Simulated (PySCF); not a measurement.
**Reproducing measurements on dimethylselenide**

**What was measured.**

NIST CCCBDB Release 22 (SRD 101), experimental dipoles lists, for the gas: dipole moment 1.41 ± 0.02 D.

The runs below try to reproduce these values; the comparison stands at the end.

Dimethylselenide, C₂H₆Se.
SMILES with atom numbers: `[CH3:1][Se:2][CH3:3]` (hydrogens: H4, H5, H6 on C1; H7, H8, H9 on C3)

Cartesian coordinates in Å at the PBE0-D3(BJ)/def2-TZVP level; atoms count from 1:
```xyz
9
C2H6Se angstrom
C      1.314    0.432    0.503
Se     0.275    0.455   -1.135
C     -1.299   -0.432   -0.428
H      1.495   -0.593    0.825
H      2.265    0.915    0.283
H      0.801    0.991    1.286
H     -1.046   -1.433   -0.081
H     -2.017   -0.505   -1.244
H     -1.731    0.152    0.384
```

Runs made with PySCF (gas phase, on this PBE0-D3(BJ)/def2-TZVP geometry; no spin–orbit coupling):

```tsv
level	job	basis functions	wall time
PBE0-D3(BJ)/def2-TZVP, grid level 2	geometry optimisation from a GFN2-xTB start shaken at random	146	68 s
B97-2/pcSseg-2	shieldings	219	25 s
KT3/pcSseg-2	shieldings	219	30 s
PBE0/pcSseg-2	shieldings, charges and field gradients	219	27 s
wB97X-D/pcSseg-2	shieldings	219	31 s
CAM-B3LYP/aug-cc-pVTZ	10 singlets by full TDDFT, 4 Tamm–Dancoff triplets, polarisability	289	52 s
PBE0/aug-cc-pVTZ	10 singlets by full TDDFT, 4 Tamm–Dancoff triplets, polarisability, dynamic polarisability	289	52 s
wB97X-D/aug-cc-pVTZ	10 singlets by full TDDFT, 4 Tamm–Dancoff triplets, polarisability, ΔSCF ions	289	79 s
```

Hardware: one thread of an Arm Neoverse V1, shared host.

**Comparison with experiment**

**Dipole moment.** Measured: 1.41 D (NIST CCCBDB Release 22 (SRD 101), experimental dipoles).

| level | computed (D) | computed − measured (D) | % (from the printed values) |
| --- | --- | --- | --- |
| PBE0-D3(BJ)/def2-TZVP | 1.55 | +0.14 | +10 |
| B97-2/pcSseg-2 | 1.56 | +0.15 | +11 |
| KT3/pcSseg-2 | 1.46 | +0.05 | +4 |
| PBE0/pcSseg-2 | 1.57 | +0.16 | +11 |
| wB97X-D/pcSseg-2 | 1.57 | +0.16 | +11 |
| CAM-B3LYP/aug-cc-pVTZ | 1.53 | +0.12 | +9 |
| PBE0/aug-cc-pVTZ | 1.55 | +0.14 | +10 |
| wB97X-D/aug-cc-pVTZ | 1.55 | +0.14 | +10 |

All 8 levels lie above the measurement. The computed dipoles belong to one fixed geometry; measured ones are averaged over vibrations unless marked μe. Magnitudes are compared, not signs.

No measured geometry was used, and the causes of the misses weren't examined.
